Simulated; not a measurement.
cis-TiF2(malonaldehydate)2 (C₆H₆F₂O₄Ti): single points at one geometry.

```yaml
crystal:
  periodic: [false, false, false]
  atoms:
    - {symbol: Ti, position_ang: [1.078290, 0.018304, 1.084624]}
    - {symbol: F, position_ang: [0.897325, -0.145535, 2.824405]}
    - {symbol: F, position_ang: [2.816155, 0.208400, 0.911095]}
    - {symbol: O, position_ang: [-1.028737, -0.123502, 0.871506]}
    - {symbol: C, position_ang: [-1.870356, 0.765012, 0.555756]}
    - {symbol: C, position_ang: [-1.583995, 2.138389, 0.363876]}
    - {symbol: C, position_ang: [-0.307881, 2.645098, 0.617977]}
    - {symbol: O, position_ang: [0.715738, 1.951327, 0.959685]}
    - {symbol: H, position_ang: [-2.930834, 0.431685, 0.441297]}
    - {symbol: H, position_ang: [-2.393820, 2.827381, 0.090560]}
    - {symbol: H, position_ang: [-0.136171, 3.742688, 0.544703]}
    - {symbol: O, position_ang: [0.988041, -1.922434, 0.754174]}
    - {symbol: C, position_ang: [0.663997, -2.638997, -0.259417]}
    - {symbol: C, position_ang: [0.409207, -2.158256, -1.545421]}
    - {symbol: C, position_ang: [0.579809, -0.786865, -1.853898]}
    - {symbol: O, position_ang: [0.875700, 0.120853, -1.025663]}
    - {symbol: H, position_ang: [0.608573, -3.734670, -0.069696]}
    - {symbol: H, position_ang: [0.152389, -2.865343, -2.344991]}
    - {symbol: H, position_ang: [0.466570, -0.473516, -2.920570]}
basis:
  gaussian: {orbitals: def2-TZVP, initial_orbitals: start.molden}
hamiltonian: {xc: {name: B97M-V}}
scf: {omitted_lower_state_checks: [starts]}
output: {orbitals: {seedname: orbitals}}
```

The file start.molden holds the orbitals of an earlier run on this structure, at another level or in another basis.

```sh
$ dft run in.yaml --threads 4 --pin off --events-out ev --progress --plain --max-ram 6963MiB
```

It prints (some lines left out):

```
Functional definition: B97M-V
  name "B97M-V"
  cite "Mardirossian & Head-Gordon, J. Chem. Phys. 142, 074111 (2015) doi:10.1063/1.4907719"
  cite "Becke, J. Chem. Phys. 107, 8554 (1997) doi:10.1063/1.475007"
  cite "Vydrov & Van Voorhis, J. Chem. Phys. 133, 244103 (2010) doi:10.1063/1.3521275"
  # Of w^i u^j: cxij and so on, Table III.
  parameter cx00 = 1.000
  parameter cx01 = 1.308
  parameter cx02 = 1.901
  parameter cx10 = 0.416
  parameter cx11 = 3.070
  parameter css00 = 1.000
  parameter css02 = -1.855
  parameter css10 = -5.668
  parameter css32 = -20.497
  parameter css42 = -20.364
  parameter cos00 = 1.000
  parameter cos01 = 1.573
  parameter cos03 = -6.298
  parameter cos10 = 2.535
  parameter cos32 = -6.427
  parameter b = 6.0
  parameter c = 0.01
  gx(w, u) = cx00 + cx01*u + cx02*u^2 + (cx10 + cx11*u)*w
  gss(w, u) = css00 + css02*u^2 + css10*w + (css32*w^3 + css42*w^4)*u^2
  gos(w, u) = cos00 + cos01*u + cos03*u^3 + cos10*w + cos32*w^3*u^2
  exchange = spin_sum(e_x_unif_s*gx(b97_w, b97_u_x))
  correlation = spin_sum(e_c_pw_mod_same_spin*gss(b97_w, b97_u_same))
      + integral(e_c_pw_mod_opposite_spin*gos(b97_w_opposite, b97_u_opposite)) + vv10(b, c)
these checks for a lower state are left out or cut short: starts
2673 factors; their error is unknown
mean field evaluation 1: about -43062.0030 eV, gradient 2.6e1 eV
mean field evaluation 2: about -43062.4372 eV, gradient 5.1e-1 eV
mean field evaluation 4: about -43062.4003 eV, gradient 7.2e-1 eV
mean field evaluation 8: about -43062.4010 eV, gradient 2.4e-5 eV
mean field -43062.40098044 eV, -1582.5140472874 hartree, gradient 2.4e-5 eV, S^2 0.000000; 0 other end points of the search recorded, 0 dependent functions left out
reference -43062.40108298 eV, -1582.5140510556 hartree; 57, 57 occupied and 396, 396 virtual orbitals, 2673 factors
Total energy: -43062.40108298 eV, -1582.5140510556 hartree
Checks for a lower state left out: starts
```

It took 50 s on 4 threads of Arm Neoverse V1 on a shared host, peak host memory 1.5 GiB.

As the first input, with `gaussian: {orbitals: STO-3G}`, `hamiltonian: {xc: hf}` (abridged; 0.95 s):

```
Functional definition: HF
mean field -42438.39850790 eV, -1559.5823793858 hartree, gradient 1.5e-5 eV, S^2 0.000000
Total energy: -42438.39850790 eV, -1559.5823793858 hartree
Checks for a lower state left out: starts
```

First input, but with `gaussian: {orbitals: def2-SVP, initial_orbitals: start.molden}`, `hamiltonian: {xc: pbe0, dispersion: d4}` (abridged; 9.5 s):

```
Functional definition: PBE0
mean field -43018.73284733 eV, -1580.9092729951 hartree, gradient 1.3e-5 eV, S^2 0.000000
Total energy: -43019.26439469 eV, -1580.9288070001 hartree
Checks for a lower state left out: starts
```

As the first input, with `gaussian: {orbitals: 6-31G}`, `hamiltonian: {xc: {name: B3LYP}, dispersion: d4}` (abridged; 6 s):

```
Functional definition: B3LYP
mean field evaluation 16: about -43057.3691 eV, gradient 1.5e-3 eV
mean field -43057.36909649 eV, -1582.3291289628 hartree, gradient 2.1e-5 eV, S^2 0.000000
Total energy: -43058.34423802 eV, -1582.3649647532 hartree
Checks for a lower state left out: starts
```

As the first input, with `gaussian: {orbitals: def2-SVP, initial_orbitals: start.molden}`, `hamiltonian: {xc: pbe}`, `correlation: {method: rpa}` and without the key `output` (abridged; 14 s):

```
Functional definition: PBE
mean field -43019.01992211 eV, -1580.9198227985 hartree, gradient 5.9e-6 eV, S^2 0.000000
17 core orbitals not correlated: weight in the atoms' cores, before any rotation towards them, 1.000 or more for the frozen orbitals, at most 0.000 for the correlated occupied ones
Total energy: -42997.24935174 eV, -1580.1197690941 hartree
Checks for a lower state left out: starts
```

First input, but with `hamiltonian: {xc: pbe0, dispersion: d4}` (abridged; 31 s):

```
Functional definition: PBE0
mean field -43044.70646859 eV, -1581.8637859708 hartree, gradient 1.8e-5 eV, S^2 0.000000
Total energy: -43045.23799494 eV, -1581.8833192037 hartree
Checks for a lower state left out: starts
```

As the first input, with `gaussian: {orbitals: def2-SVP, initial_orbitals: start.molden}`, `hamiltonian: {xc: pbe, dispersion: d4}` (abridged; 6 s):

```
Functional definition: PBE
mean field -43019.02000268 eV, -1580.9198257594 hartree, gradient 1.4e-5 eV, S^2 0.000000
Total energy: -43019.63680847 eV, -1580.9424929542 hartree
Checks for a lower state left out: starts
```

Geometry: PBE-D4/def2-SVP.

The 6-31G sets use Cartesian d functions. B3LYP takes the VWN-RPA correlation. Correlated methods freeze 17 core orbitals; core or outer-core shells of Ti are correlated, in sets that lack core-valence functions.
